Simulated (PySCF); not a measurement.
Eu(OCH3)2 at several levels of theory

Computed with PySCF 2.14.0 (density fitting, no spin-orbit coupling) at the geometry relaxed with PBE0:

```xyz
11
Eu(OCH3)2 (singlet in the valence; each metal's 4f electrons, 7 of them, lie in its core potential, out of spins and levels)
Eu    0.0000    0.0000    0.0000
O     0.0000    0.0000    2.2061
C     0.0000    0.0000    3.5775
H    -0.9953    0.2418    4.0142
H     0.2883   -0.9829    4.0142
H     0.7071    0.7411    4.0142
O     0.0000    0.0000   -2.2061
C     0.0000    0.0000   -3.5775
H    -0.9953   -0.2418   -4.0142
H     0.2883    0.9829   -4.0142
H     0.7071   -0.7411   -4.0142
```

| level | basis | state | HOMO (eV) | gap (eV) | charge on Eu1 (e) | population of f-type functions on Eu1 (polarisation alone where 4f lies in the core) | dipole about the centre of mass (D) | largest force component (eV/Å) |
| --- | --- | --- | --- | --- | --- | --- | --- | --- |
| PBE0 | Eu lcecp-0-SVP with ECP53, O def2-SVP, C def2-SVP, H def2-SVP | singlet | – | – | 1.00 | 0.04 | 0.00 | 0.01 |
| TPSS | the same | singlet | – | – | 0.90 | 0.04 | 0.00 | 0.54 |
| wB97X | the same | singlet | – | – | 1.01 | 0.04 | 0.00 | 0.23 |
| M06-L | the same | singlet | – | – | 1.06 | 0.04 | 0.00 | 0.40 |
| HF | the same | singlet | – | – | 1.29 | 0.04 | 0.00 | 0.96 |
| PBE0 | Eu def2-SVP with ECP28, O def2-SVP, C def2-SVP, H def2-SVP | octet | -4.78 | 3.25 | 1.02 | 7.03 | 0.00 | 0.28 |

In the lcecp rows the 4f levels are missing from HOMO and gap, and the state counts the valence alone.

HOMO and gap are taken over both spins. Charges are Mulliken's, which hang on the basis. The relaxation used the grid (50, 194), these runs (75, 302) or, all-electron (x2c bases, spin-free X2C Hamiltonian), (99, 590).

Question: What does PBE0 with Eu lcecp-0-TZVP with ECP53, O def2-TZVP, C def2-TZVP, H def2-TZVP give here?

Answer: state singlet, charge on Eu1 (e) 1.28, population of f-type functions on Eu1 (polarisation alone where 4f lies in the core) 0.06, dipole about the centre of mass (D) 0.00, largest force component (eV/Å) 0.61. Time: 17 s on 2 threads of Arm Neoverse V2, with other jobs on the host, from free ions and atoms.

A frequency check found unstable modes (3, the lowest at -44 cm⁻¹), so the relaxed geometry is probably a saddle point. An lcecp potential fixes the number of 4f electrons, so in runs with it no electron can move into or out of that shell.

Rows with open f shells in the valence may stand above their lowest state, and their gaps can end on f levels.
